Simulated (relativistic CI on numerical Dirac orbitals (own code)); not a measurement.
# What each ingredient does to the levels of Pu47+

Base calculation: Dirac-Coulomb-Breit CI, separate exchange-only KLI orbitals for each configuration, a model potential for QED, unscaled Slater integrals.

Configuration list (outside the closed core [Ar] 3d10): 4s²4p⁶4d¹⁰4f, 4s²4p⁶4d⁹4f², 4s²4p⁵4d¹⁰4f², 4s²4p⁶4d¹⁰5s, 4s²4p⁶4d¹⁰5p, 4s²4p⁴4d¹⁰4f³, 4s4p⁶4d¹⁰4f², 4s²4p⁶4d¹⁰5d, 4s²4p⁶4d⁹4f5s, 4s²4p⁶4d⁸4f²5s, 4s²4p⁶4d⁹5s², 4s²4p⁶4d¹⁰5f, 4s²4p⁶4d⁹4f5p, 4p⁶4d¹⁰4f³, 4s²4p⁶4d⁹5s5p, 4s²4p⁶4d¹⁰5g. Levels of other configurations are missing.

The lowest level and the first level of each name with at least 55 % of one term (blank where a level has no safe partner in the second run):

```json
{"Level": "4s²4p⁶4d¹⁰4f ²F°5/2", "Base (cm⁻¹)": "0", "Shift (cm⁻¹)": "0"}
{"Level": "4s²4p⁶4d¹⁰4f ²F°7/2", "Base (cm⁻¹)": "139984", "Shift (cm⁻¹)": "+4987"}
{"Level": "4s²4p⁶4d⁹4f² ⁴F3/2", "Base (cm⁻¹)": "2368547", "Shift (cm⁻¹)": "+6424"}
{"Level": "4s²4p⁶4d⁹4f² ⁴P1/2", "Base (cm⁻¹)": "2489297", "Shift (cm⁻¹)": "+6027"}
{"Level": "4s²4p⁶4d⁹4f² ⁴K15/2", "Base (cm⁻¹)": "2530907", "Shift (cm⁻¹)": "+15821"}
{"Level": "4s²4p⁶4d⁹4f² ²L17/2", "Base (cm⁻¹)": "2575101", "Shift (cm⁻¹)": "+18794"}
{"Level": "4s²4p⁶4d⁹4f² ²D3/2", "Base (cm⁻¹)": "2587929", "Shift (cm⁻¹)": "+10752"}
{"Level": "4s²4p⁶4d⁹4f² ⁴K17/2", "Base (cm⁻¹)": "2675278", "Shift (cm⁻¹)": "+21124"}
{"Level": "4s²4p⁶4d⁹4f² ²K15/2", "Base (cm⁻¹)": "2746776", "Shift (cm⁻¹)": "+18862"}
```

At this charge energies of transitions that change n are usually good to better than 1 %, and those within a shell (Δn = 0) to a few per cent.

(1) One thing was changed in a second run, which moved the levels as shown. Which?
A. Breit term removed
B. one mean potential for all configurations
C. configuration mixing switched off
D. QED terms removed

## Answers

(1) A. Breit term removed. The Breit term mainly narrows fine-structure intervals, so removing it widens them.

LS names give the leading component of a level, which can be under half, so a name can repeat, a term be missing and a line seem to break the LS rules.

Cost: of two timed runs behind this, the shorter needed 2.2 s of wall time and the longer 2.6 s, on one thread (processor not recorded).
